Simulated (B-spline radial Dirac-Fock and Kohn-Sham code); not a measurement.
## Electron momentum distribution of Md: Compton profiles

System: the free mendelevium atom in the configuration 1s2 2s2 2p6 3s2 3p6 3d10 4s2 4p6 4d10 4f14 5s2 5p6 5d10 5f12 6s2 6p6 6d1 7s2 (an excited configuration).

Input of the calculation (task.json; shells as n, l, electrons):

```json
{"items": [{
  "Z": 101,
  "q": 0,
  "cfg": [[1, 0, 2], [2, 0, 2], [2, 1, 6], [3, 0, 2], [3, 1, 6], [3, 2, 10], [4, 0, 2], [4, 1, 6], [4, 2, 10], [4, 3, 14], [5, 0, 2], [5, 1, 6], [5, 2, 10], [5, 3, 12], [6, 0, 2], [6, 1, 6], [6, 2, 1], [7, 0, 2]],
  "A": 258,
  "rrms": 5.8921,
  "do": ["scatter"],
  "s": [0.0, 0.05, 0.1, 0.15, 0.2, 0.25, 0.3, 0.35, 0.4, 0.45, 0.5, 0.6, 0.7, 0.8, 0.9, 1.0, 1.1, 1.2, 1.4, 1.6, 1.8, 2.0, 2.5, 3.0, 3.5, 4.0, 5.0, 6.0],
  "pz": [0, 0.1, 0.14, 0.2, 0.29, 0.41, 0.59, 0.83, 1.2, 1.7, 2.4, 3.4, 4.9, 6.9, 9.9, 14.0, 20.0, 29.0, 41.0, 58.0, 82.0],
  "hv_scatter": [8047.8, 17479.3, 20000, 30000, 100000, 200000, 500000, 1000000]
}]}
```

Command: `python xray_run.py task.json out`

The computed values come from a radial finite-basis atomic code: the impulse approximation on Dirac-Fock orbitals of the configuration average with a finite nucleus. pz is in atomic units of momentum; subshell profiles are per electron, for a selection of subshells; open shells are spread over both j values by their weights.

```csv
pz,J total,J 2p3/2,J 3s1/2,J 4p3/2,J 7s1/2
0.2,12.19,0.0137,0.0506,0.0693,1.06
0.29,11.30,0.0137,0.0506,0.0693,0.649
0.41,10.38,0.0137,0.0506,0.0693,0.274
0.59,9.583,0.0137,0.0504,0.0693,0.0763
0.83,8.827,0.0137,0.0502,0.0693,0.0545
1.2,7.654,0.0137,0.0497,0.0691,0.0370
1.7,6.456,0.0137,0.0488,0.0686,0.00943
2.4,5.427,0.0137,0.0471,0.0670,0.00323
3.4,4.139,0.0137,0.0438,0.0617,0.00233
4.9,2.689,0.0136,0.0375,0.0473,0.000476
6.9,1.879,0.0136,0.0281,0.0250,0.000339
9.9,1.243,0.0135,0.0157,0.00755,8.09e-05
14,0.7077,0.0129,0.00638,0.00534,4.49e-05
20,0.3616,0.0115,0.00386,0.00281,1.17e-05
29,0.1610,0.00831,0.00314,0.000465,4.37e-06
41,0.06855,0.00442,0.000993,0.000356,1.91e-06
58,0.02690,0.00154,0.000155,0.000170,< 1e-6
82,0.01050,0.000350,0.000115,3.91e-05,< 1e-6
```

Problem. What is the peak value J(0), and which subshell contributes most to it?

Solution. J(0) = 13.50. The 7s1/2 subshell gives the largest part, 25 %.

Mean momentum ⟨p⟩ by subshell (a.u.): 1s1/2 135, 2s1/2 47.9, 2p1/2 61.5, 2p3/2 46.2, 3s1/2 23.2, 3p1/2 27.6, 3p3/2 23.0, 3d3/2 27.6, 3d5/2 26.4, 4s1/2 12.5, 4p1/2 14.1, 4p3/2 12.2, 4d3/2 13.8, 4d5/2 13.3, 4f5/2 14.8, 4f7/2 14.5, 5s1/2 6.48, 5p1/2 7.00, 5p3/2 6.10, 5d3/2 6.28, 5d5/2 6.03, 5f5/2 5.07, 5f7/2 4.92, 6s1/2 2.73, 6p1/2 2.77, 6p3/2 2.19, 6d3/2 1.32, 6d5/2 1.22, 7s1/2 0.642.
